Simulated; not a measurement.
Vertical ionisation from total energies

System: H6B2, singlet, at a GFN2-xTB geometry. Level: HF/cc-pVDZ. Sums are taken with unrounded values, so a last digit can differ.

Total energies at one geometry, open shells unrestricted:

```csv
state,E (Eh)
"charge +0, multiplicity 1",-52.81339
"charge +1, multiplicity 2",-52.37496
"charge +0, multiplicity 3",-52.54394
```

Task: Work out the vertical ionisation energy, the singlet-triplet gap.

Result: IP = E(+1) - E(0) = 0.43843 Eh × 27.2114 eV/Eh = 11.93 eV. The triplet lies 0.26945 Eh = 7.33 eV above the singlet. All are values of this method in this basis, for the states on which the SCF converged; none is measured.
